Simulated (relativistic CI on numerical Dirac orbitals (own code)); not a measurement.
**Pa XII: q coefficients and field-shift factors**

Computed by Dirac-Coulomb-Breit CI, separate exchange-only KLI orbitals for each configuration, derivatives by finite differences, unscaled Slater integrals, QED left out (own radial code, finite nucleus).

CI space (outside the closed core [Xe] 4f14 5d10): 6s², 6s6p, 6p², 5f², 6s5f, 6s6d, 5f6p, 6d². Levels of other configurations are missing.

With x = (α/α₀)² − 1 an excitation energy changes as ω = ω₀ + qx; K = 2q/ω₀ is the relative enhancement. Terms are leading LS components, so labels can repeat. The field-shift factor is F = δν/δ⟨r²⟩ for the transition from the lowest level.

Lowest level 6s² ¹S0.

```csv
Level,ω₀ (cm⁻¹),q (cm⁻¹),F (GHz/fm²)
6s6p ³P°0,146050,36510,-596
6s6p ³P°1,161498,46020,-601
6s6p ³P°2,253143,188800,-673
6s6p ¹P°1,295899,175700,-640
6s5f ³F°2,295951,238700,-679
6s5f ³F°3,298101,240000,-679
6s5f ³F°4,302712,243500,-677
6s5f ¹F°3,314399,247000,-690
6p² ³P0,349809,88160,-1210
6p² ³P1,439541,229600,-1280
6p² ¹D2,439574,229500,-1240
5f6p ³G3,464057,281000,-1290
5f6p ³F2,471357,281600,-1260
```

At this charge transitions that keep the count of f electrons are usually good to a few per cent. Levels and lines within the n = 5 or 6 shells can be off by up to 10 % or somewhat more, and those that change n by about 2 %, since core polarisation is missing. Levels that differ in their count of f electrons can be misplaced by several ten thousand cm⁻¹, since the correlation energy of f electrons is missing or only estimated; rates across such gaps can be off by orders of magnitude.

Task: Which transition from the lowest level has the largest |K|?

Result: 6s5f ³F°2 at 295951 cm⁻¹, K = 1.61.
